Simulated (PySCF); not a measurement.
# Structure elucidation problem

Molecular formula: C5H10ClNSi2. Simulated spectra:

1H NMR (500 MHz, computed): δ 4.55 (m, 1H), 4.47 (m, 1H), 4.42 (m, 1H), 3.72 (m, 1H), 2.53 (m, 1H), 1.92 (m, 1H), 1.86 (m, 1H), 0.92 (m, 1H), 0.74 (m, 1H), 0.12 (m, 1H).

13C{1H} NMR (computed): δ 125.5 (C), 49.2 (CH), 31.9 (CH2), 9.3 (CH2), -11.0 (CH2).

No relativistic terms, no solvent model, a single conformation. PBE0/pcSseg-1 with gauge-including orbitals; geometry from GFN2-xTB; PySCF 2.14.0 with density-fitted response routines.

Shifts are taken against calculated references (same method and geometry level): TMS for 1H (σref 31.72) and 13C (σref 186.93).

Question: Which candidate is it?
A. N#C[C@@H]1[C@@H](Cl)C[C@H]1[SiH2][SiH3]
B. N#C[Si@@H]1CC[C@H](Cl)[SiH2]C1
C. N#C[C@@H]1[C@@H]([SiH2][SiH3])C[C@@H]1Cl
D. C#C[Si@](Cl)([SiH2]N)C(=C)C
E. N#C[C@@H]1[C@H](Cl)C[C@@H]1[SiH2][SiH3]

Answer: B. 

- Rings plus π bonds: 3 (1 ring in the answer).
- 5 carbon signals for 5 carbons: no two carbons are equivalent.
- Carbon types of the structure: 1 × C, 1 × CH, 3 × CH2, leaving 3 H on heteroatoms.
- δC 125.5: nitrile carbon; this is the usual window of a C≡N carbon, which has no attached hydrogen.
- δC 49.2: sp3 CH bonded to Cl and Si; the inductive effect lowers its shielding.
- δC 31.9: sp3 CH2 in a ring; aliphatic region, no heteroatom directly attached.
- δH 3.72: hydrogen on an sp3 CH bonded to Cl and Si; its carbon carries Cl, which withdraws density.
- δH 0.74, 0.12: hydrogen on an sp3 CH2 bonded to 2 Si; an electropositive neighbour shields it, as in TMS itself.

The others: N#C[C@@H]1[C@H](Cl)C[C@@H]1[SiH2][SiH3] would give 8 signals for carbon-bound and other non-exchanging H, not 10; C#C[Si@](Cl)([SiH2]N)C(=C)C would give 6 signals for carbon-bound and other non-exchanging H, not 10; N#C[C@@H]1[C@@H]([SiH2][SiH3])C[C@@H]1Cl would give 8 signals for carbon-bound and other non-exchanging H, not 10; N#C[C@@H]1[C@@H](Cl)C[C@H]1[SiH2][SiH3] would give 8 signals for carbon-bound and other non-exchanging H, not 10.

Carbons that carry Cl, above all several Cl atoms, come out too deshielded, partly because spin–orbit coupling is missing. Shifts are as computed. Against solution values, carbons near 30 ppm lie about +3 ppm off and those near 130 ppm about +5 ppm; carbons on Cl a further +6 ppm. Of 1309 compounds with measured shifts, 239 miss one by over three times the rms of a fit or turn the order of signals round; such compounds aren't used in these exercises. No couplings were computed; multiplicities are counted from neighbouring protons, with m where these are inequivalent, close in shift, in a saturated or five-membered ring or joined by F or P, and br s for small geminal =CH2 splittings.

Run times: 5 timed runs behind this (PBE0/pcSseg-1 NMR shielding; inputs of 19 atoms) needed 56 to 92 s of wall time each (median 69 s), on one thread of Arm Neoverse N1 or Arm Neoverse V1. The hosts were shared with other jobs.
